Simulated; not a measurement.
Question: Hs2+, 106 electrons, occupied as [Rn] 5f14 6d4 7s1 7d1 (not the ground configuration). All-electron calculation, scalar-relativistic Kohn-Sham, exchange-only PBE, spin-unpolarised, spherical densities, finite nucleus; Fermi nuclear charge, rms radius 5.97 fm (estimated from 0.836 A^(1/3) + 0.57 fm). Program: a radial shooting solver on a logarithmic mesh with Libxc functionals. Some entries of the table are withheld. Estimate them.

orbital  occ.  eigenvalue (hartree)  r(max) (bohr)  <1/r> (bohr^-1)
1s          2             -6399.951       0.005804            170.6
2s          2             -1280.437        0.03683            40.31
2p          6             -986.8510        0.03347            29.84
3s          2             -340.0958         0.1060            14.50
3p          6             -261.3039         0.1133            11.65
3d         10             -209.6176            (1)            10.56
4s          2             -95.54115            (2)            6.352
4p          6             -70.00138         0.2598              (3)
4d         10             -50.31349         0.2623            4.727
4f         14             -31.47209         0.2219            4.376
5s          2             -24.34754         0.4706            2.990
5p          6             -15.94916         0.5347            2.478
5d         10              -8.92268         0.5903            2.104
6s          2              -4.74626         0.9524            1.322
6p          6              -2.61863          1.157            1.019
5f         14              -2.47992         0.6695            1.630
6d          4              -0.99417          1.537           0.6957
7s          1              -0.98816          2.187           0.5235
7d          1              -0.30288          4.566           0.2486

Answer: 
(1) 3d r(max) (bohr): 0.09359
(2) 4s r(max) (bohr): 0.2348
(3) 4p <1/r> (bohr^-1): 5.268

Run time: the calculation behind this took 0.18 s on one thread (processor not recorded).
